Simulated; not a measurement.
Consider the ligand exchange at a Ge–N bond: `[GeH3][N]1C=C1` + `BO` → `B[O][GeH3]` + `C1=CN1`.

Gas-phase electronic energies from the program, PBE0-D4/def2-TZVP geometries. CCSD(T)/CBS adds triple-zeta CCSD(T) − MP2 to the extrapolated MP2 energy (def2 sets, frozen cores). This one scheme is used for every species. Functionals use def2-TZVPP. HSE06 is defined as in plane-wave codes. For Ge outer-core shells are correlated without core-valence functions, which leaves a few kJ/mol of doubt a bond. Scalar relativity is left out up to krypton.

```tsv
level	ΔE (kJ/mol)	difference from CCSD(T)/CBS
LDA (SPW92)	-28.2	7.5
BHLYP-D4	-42.7	-7.0
CAM-B3LYP-D4	-40.8	-5.1
B2PLYP	-39.3	-3.6
PBE	-32.1	3.6
HSE06	-36.2	-0.5
CAM-B3LYP	-42.8	-7.1
CCSD/def2-SVP	-42.0	-6.3
HF/def2-TZVPP	-54.3	-18.6
HF/def2-QZVPP	-55.2	-19.5
CCSD(T)/CBS	-35.7	0
```

**Question.** What do rigid-rotor, harmonic-oscillator terms from PBE0-D4/def2-TZVP frequencies (298.15 K, 1 bar) make of the CCSD(T)/CBS value? (Estimate.)

**Answer.** The program gave: ΔZPE = +3.7 kJ/mol, ΔH = -32.9 kJ/mol, ΔS = 2 J/(mol·K), ΔG = -33.3 kJ/mol.

Largest T1 diagnostic among the species: 0.014.

Leaving LDA and LC-ωPBE aside and taking each functional with its dispersion term where it has one, the values, not all of them listed here, spread over 13.9 kJ/mol, from BHLYP-D4 to revPBE-D4. LDA lies +3.9 kJ/mol from PBE without D4. From PBE to PBE0 (25 % exact exchange), in def2-TZVPP and without D4, ΔE moves by −4.4 kJ/mol. At CCSD(T), def2-SVP lies −3.7 kJ/mol from the extrapolated value and def2-TZVPP −3.2 kJ/mol.

CCSD(T)/CBS has its own doubt, a few kJ/mol and more with outer-core shells, so smaller differences from it don't rank the levels.

Wall-clock times of runs on species here (5 to 9 atoms): revPBE-D4/def2-TZVPP single point (4 runs), 0.55 to 2.2 s each; CCSD(T)/def2-SVP single point (4 runs), 0.3 to 6 s each; PBE0-D4/def2-TZVP relaxation (4 runs), 3.9 to 29 s each; PBE0-D4/def2-TZVP vibrational analysis (4 runs), 13 s to 2.4 min each. They ran on 2 threads of Arm Neoverse V1 or Arm Neoverse V2 (where recorded). Some hosts were shared, and the program was a development build.
